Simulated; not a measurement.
Reactions of C₂H₆ClNOSi (`NC(=O)[SiH2]CCl`).

Isolated molecules relaxed with PBE0-D4/def2-TZVP; ΔE leaves out vibrations. CCSD(T)/CBS adds triple-zeta CCSD(T) − MP2 to the extrapolated MP2 energy (def2 sets, frozen cores). This one scheme is used for every species. Functionals use def2-TZVPP. Elements past krypton have def2 core potentials. For Br, Te outer-core shells are correlated without core-valence functions, which leaves a few kJ/mol of doubt a bond. Scalar relativity is left out up to krypton. Each species was taken in one conformer, which may not be the lowest. Close contacts that the SMILES don't draw, and that count in the energies: Cl···B 2.22 Å in `B[SiH2]CCl`.

| reaction | PBE0-D4 (kJ/mol) | ωB97M-V (kJ/mol) | B2PLYP (kJ/mol) | CCSD/CBS(def2) (kJ/mol) | CCSD(T)/CBS(def2) (kJ/mol) |
| --- | --- | --- | --- | --- | --- |
| `NC(=O)[SiH2]CCl` + H–F → `FCCl` + `NC(=O)[SiH3]` | 74 | 72 | 68 | 82 | 84 |
| `NC(=O)[SiH2]CCl` + H₂Te → `ClC[SiH2][TeH]` + `NC=O` | -82 | -74 | -77 | -82 | -81 |
| `NC(=O)[SiH2]CCl` + H₂Te → `ClC[TeH]` + `NC(=O)[SiH3]` | 46 | 48 | 41 | 41 | 39 |
| `NC(=O)[SiH2]CCl` + BH₃ → `B[SiH2]CCl` + `NC=O` | -13 | 2 | 7 | 8 | 4 |
| `NC(=O)[SiH2]CCl` + HBr → `ClC[SiH2]Br` + `NC=O` | -107 | -107 | -108 | -112 | -108 |

Largest T1 diagnostic: 0.016, for `NC(=O)[SiH3]`.

Wall-clock times of runs on species here (2 to 12 atoms): B97M-V/def2-TZVPP single point (9 runs), 0.45 to 15 s each on 2 to 4 threads; PBE0-D4/def2-TZVP relaxation (11 runs), 0.76 to 49 s each on 2 to 4 threads, plus one NVIDIA H100 GPU for one of the runs. They ran on various AMD EPYC and Arm Neoverse processors (where recorded). Some hosts and some GPUs were shared with other jobs. The program was a development build.
